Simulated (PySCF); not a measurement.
PySCF input (TPSS/def2-TZVPD):

```python
from pyscf import gto, scf, dft

mol = gto.M(
    atom='''
    Sn    0.00434563   -0.00040758    0.04862414
    H    -0.12919566   -1.28652501   -1.22463579
    H    -0.08808596    1.30690401   -1.20657105
    ''',
    basis='def2-tzvpd',
    ecp='def2-tzvp',
    charge=-1,
    spin=1,
    verbose=4,
)

mf = dft.UKS(mol, xc='tpss').density_fit(auxbasis='def2-universal-jkfit')
mf.grids.level = 3
mf.conv_tol = 1e-9
mf.max_cycle = 100
mf.max_memory = 1500
mf.kernel()
if not mf.converged:
    mf = mf.newton()
    mf.kernel(mf.make_rdm1())
for _ in range(2):
    mo, _, stable, _ = mf.stability(return_status=True)
    if stable:
        break
    mf.kernel(mf.make_rdm1(mo, mf.mo_occ))
mf.analyze()
```

Output:

```
ECP def2-tzvp not found for  H
PySCF version 2.14.0

[INPUT] verbose = 4
[INPUT] num. atoms = 3
[INPUT] num. electrons = 25
[INPUT] charge = -1
[INPUT] spin (= nelec alpha-beta = 2S) = 1
[INPUT] symmetry False subgroup None
[INPUT] Mole.unit = angstrom
[INPUT] Symbol           X                Y                Z      unit          X                Y                Z       unit  Magmom
[INPUT]  1 Sn     0.004345630000  -0.000407580000   0.048624140000 AA    0.008212050539  -0.000770214574   0.091886307643 Bohr   0.0
[INPUT]  2 H     -0.129195660000  -1.286525010000  -1.224635790000 AA   -0.244144413882  -2.431179921303  -2.314226245440 Bohr   0.0
[INPUT]  3 H     -0.088085960000   1.306904010000  -1.206571050000 AA   -0.166458339819   2.469690649996  -2.280088834329 Bohr   0.0

nuclear repulsion = 13.0347011494262
number of shells = 28
number of NR pGTOs = 119
number of NR cGTOs = 74
basis = def2-tzvpd
ecp = def2-tzvp

******** <class 'pyscf.df.df_jk.DFUKS'> ********
method = DFUKS
initial guess = minao
damping factor = 0
level_shift factor = 0
DIIS = <class 'pyscf.scf.diis.CDIIS'>
diis_start_cycle = 1
diis_space = 8
diis_damp = 0
SCF conv_tol = 1e-09
SCF conv_tol_grad = None
SCF max_cycles = 100
direct_scf = False
number electrons alpha = 13  beta = 12
XC library pyscf.dft.libxc version 7.1.2
    S. Lehtola, C. Steigemann, M. J. T. Oliveira, and M. A. L. Marques,  SoftwareX 7, 1–5 (2018)
XC functionals = tpss
    J. Tao, J. P. Perdew, V. N. Staroverov, and G. E. Scuseria,  Phys. Rev. Lett. 91, 146401 (2003)
    J. P. Perdew, J. Tao, V. N. Staroverov, and G. E. Scuseria,  J. Chem. Phys. 120, 6898 (2004)
    J. Tao, J. P. Perdew, V. N. Staroverov, and G. E. Scuseria,  Phys. Rev. Lett. 91, 146401 (2003)
    J. P. Perdew, J. Tao, V. N. Staroverov, and G. E. Scuseria,  J. Chem. Phys. 120, 6898 (2004)
radial grids:
    Treutler-Ahlrichs [JCP 102, 346 (1995); DOI:10.1063/1.469408] (M4) radial grids

becke partition: Becke, JCP 88, 2547 (1988); DOI:10.1063/1.454033
pruning grids: <function nwchem_prune>
grids dens level: 3
symmetrized grids: False
atomic radii adjust function: <function treutler_atomic_radii_adjust>
small_rho_cutoff = 0
Set gradient conv threshold to 3.16228e-05
tot grids = 41576
init E= -178.577432207255
  alpha nocc = 13  HOMO = -0.655095339652863  LUMO = -0.456103390742943
  beta  nocc = 12  HOMO = -0.726951524191248  LUMO = -0.655095339652863

WARN: HOMO -0.655095339652863 >= LUMO -0.655095339652863

[...]
  beta  nocc = 12  HOMO = 0.000268959888106046  LUMO = 0.0915525166870932
  HOMO = 0.0517226629038  LUMO = 0.0915525166871  gap/eV = 1.08383
Extra cycle  E= -215.415081431836  delta_E= -5.97e-13  |g|= 1.95e-06  |ddm|= 4.69e-06
converged SCF energy = -215.415081431836  <S^2> = 0.75375949  2S+1 = 2.003756
uhf_internal: lowest eigs of H = [0.1514232  0.16865609 0.19000126]
<class 'pyscf.df.df_jk.DFUKS'> wavefunction is stable in the internal stability analysis
**** SCF Summaries ****
Total Energy =                        -215.415081431835631
Nuclear Repulsion Energy =              13.034701149426247
One-electron Energy =                 -408.991972055602673
Two-electron Energy =                  180.542189474340802
Two-electron Coulomb Energy =          199.352299928338795
DFT Exchange-Correlation Energy =      -18.810110453997982
HOMO-LUMO gap [eV] =                     1.083825526417853
**** MO energy ****
                             alpha | beta                alpha | beta
MO #1   energy= -4.68227045323436  | -4.68131478316706  occ= 1 | 1
MO #2   energy= -3.05592873871065  | -3.05337915296666  occ= 1 | 1
MO #3   energy= -3.05319327646954  | -3.05299454734669  occ= 1 | 1
MO #4   energy= -3.05031990763289  | -3.05015805679096  occ= 1 | 1
MO #5   energy= -0.698410902868522 | -0.694392806601233 occ= 1 | 1
MO #6   energy= -0.697341249820864 | -0.694270205393906 occ= 1 | 1
MO #7   energy= -0.694811333432516 | -0.693644881401002 occ= 1 | 1
MO #8   energy= -0.694718379659626 | -0.691103690092635 occ= 1 | 1
MO #9   energy= -0.691895189996436 | -0.690866156385679 occ= 1 | 1
MO #10  energy= -0.217680464607479 | -0.202504907406077 occ= 1 | 1
MO #11  energy= -0.0593738172619087 | -0.0569949326762647 occ= 1 | 1
MO #12  energy= -0.00833048057208075 | 0.000268959888106046 occ= 1 | 1
MO #13  energy= 0.0517226629037815 | 0.0915525166870932 occ= 1 | 0
MO #14  energy= 0.137229889851197  | 0.142382481959217  occ= 0 | 0
MO #15  energy= 0.159812602109954  | 0.164269364102299  occ= 0 | 0
MO #16  energy= 0.179303809232998  | 0.190897436162677  occ= 0 | 0
MO #17  energy= 0.195230998380268  | 0.201316460114585  occ= 0 | 0
MO #18  energy= 0.195434245406     | 0.205585476995687  occ= 0 | 0
MO #19  energy= 0.199225664369876  | 0.205729273711552  occ= 0 | 0
MO #20  energy= 0.212192967279057  | 0.214031805849321  occ= 0 | 0
MO #21  energy= 0.215706777334716  | 0.218541965874453  occ= 0 | 0
MO #22  energy= 0.246439231996591  | 0.264763984995176  occ= 0 | 0
MO #23  energy= 0.267746436512504  | 0.273152750382812  occ= 0 | 0
MO #24  energy= 0.272231850069498  | 0.278534912741064  occ= 0 | 0
MO #25  energy= 0.360568633500759  | 0.363356789389936  occ= 0 | 0
MO #26  energy= 0.362048206154158  | 0.369120137726168  occ= 0 | 0
MO #27  energy= 0.373510986996377  | 0.383961870130833  occ= 0 | 0
MO #28  energy= 0.393627021490595  | 0.393733808718664  occ= 0 | 0
MO #29  energy= 0.405474917235786  | 0.423473212511716  occ= 0 | 0
MO #30  energy= 0.420745171333222  | 0.424792287993023  occ= 0 | 0
MO #31  energy= 0.454094387126622  | 0.476014784574613  occ= 0 | 0
MO #32  energy= 0.464468126091389  | 0.483818519442974  occ= 0 | 0
MO #33  energy= 0.473432764113485  | 0.485070091240177  occ= 0 | 0
MO #34  energy= 0.50499097223      | 0.512149497662494  occ= 0 | 0
MO #35  energy= 0.554932203449597  | 0.562774314501366  occ= 0 | 0
MO #36  energy= 0.563866266701717  | 0.565904189710247  occ= 0 | 0
MO #37  energy= 0.632944348840931  | 0.636518541252656  occ= 0 | 0
MO #38  energy= 0.660197859359437  | 0.667999772878086  occ= 0 | 0
MO #39  energy= 0.879376011907169  | 0.898105409515716  occ= 0 | 0
MO #40  energy= 0.929279667375802  | 0.947966282570362  occ= 0 | 0
MO #41  energy= 0.957446417367816  | 0.975839390795944  occ= 0 | 0
MO #42  energy= 0.958457006262422  | 0.97902151122082   occ= 0 | 0
MO #43  energy= 0.967881813994519  | 0.982110494476905  occ= 0 | 0
MO #44  energy= 0.968381085907091  | 0.993362146356499  occ= 0 | 0
MO #45  energy= 1.00751210641854   | 1.01245190521604   occ= 0 | 0
MO #46  energy= 1.01030594415872   | 1.0136912455379    occ= 0 | 0
MO #47  energy= 1.16829514706926   | 1.17581219823996   occ= 0 | 0
MO #48  energy= 1.19970339133069   | 1.20654525173443   occ= 0 | 0
MO #49  energy= 1.37606071112656   | 1.39035102406229   occ= 0 | 0
MO #50  energy= 1.38102949302019   | 1.39127463100692   occ= 0 | 0
MO #51  energy= 1.38175478465951   | 1.39246092308832   occ= 0 | 0
MO #52  energy= 1.38912748685783   | 1.3956243208192    occ= 0 | 0
MO #53  energy= 1.40458965156108   | 1.40960399731206   occ= 0 | 0
MO #54  energy= 1.86509522212749   | 1.86483900063432   occ= 0 | 0
MO #55  energy= 1.90421017557731   | 1.90732728726668   occ= 0 | 0
MO #56  energy= 1.92407772510355   | 1.92730550045357   occ= 0 | 0
MO #57  energy= 1.98966086453787   | 1.9905205831121    occ= 0 | 0
MO #58  energy= 2.26420197170977   | 2.26791647651675   occ= 0 | 0
MO #59  energy= 2.41914490416801   | 2.42305652628112   occ= 0 | 0
MO #60  energy= 2.45916967776481   | 2.46329372191679   occ= 0 | 0
MO #61  energy= 2.49601851442114   | 2.49986744695801   occ= 0 | 0
MO #62  energy= 2.50481131628138   | 2.50967355944626   occ= 0 | 0
MO #63  energy= 2.51537202265816   | 2.52089930571375   occ= 0 | 0
MO #64  energy= 2.54742569162467   | 2.55124554097159   occ= 0 | 0
MO #65  energy= 2.58321565770925   | 2.58459064713565   occ= 0 | 0
MO #66  energy= 2.68999771901135   | 2.69388851114238   occ= 0 | 0
MO #67  energy= 2.92618242009327   | 2.9310063447206    occ= 0 | 0
MO #68  energy= 3.02454149173369   | 3.02941810602631   occ= 0 | 0
MO #69  energy= 3.43575604583224   | 3.44162836169241   occ= 0 | 0
MO #70  energy= 36.2443302325432   | 36.2452013824639   occ= 0 | 0
MO #71  energy= 36.9055112588752   | 36.9074545085704   occ= 0 | 0
MO #72  energy= 37.0780313710385   | 37.0779837432407   occ= 0 | 0
MO #73  energy= 37.0934577876763   | 37.0933658802018   occ= 0 | 0
MO #74  energy= 113.664223629323   | 113.664616069431   occ= 0 | 0

[...]
```
